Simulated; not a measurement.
Input:

Input:
```yaml
crystal:
  periodic: [false, false, false]
  atoms:
    - {symbol: Zn, position_ang: [0.00000000, 0.00000000, 0.00000000]}
    - {symbol: H, position_ang: [0.00000000, 0.00000000, 1.65578858]}
    - {symbol: H, position_ang: [-0.00000000, -0.00000000, -1.65578858]}
basis:
  gaussian:
    orbitals: def2-TZVPD
hamiltonian:
  xc: {name: wB97M-V}
total_charge: 1
magnetization: {spin_polarized: true, initial_magnetization: 1}
output: {forces: true}
```

Q: Which total energy does the run end on?

A: -1780.06085 Eh (wB97M-V/def2-TZVPD). The basis has 69 functions.

The spin state was set by rule; other spins were not relaxed.
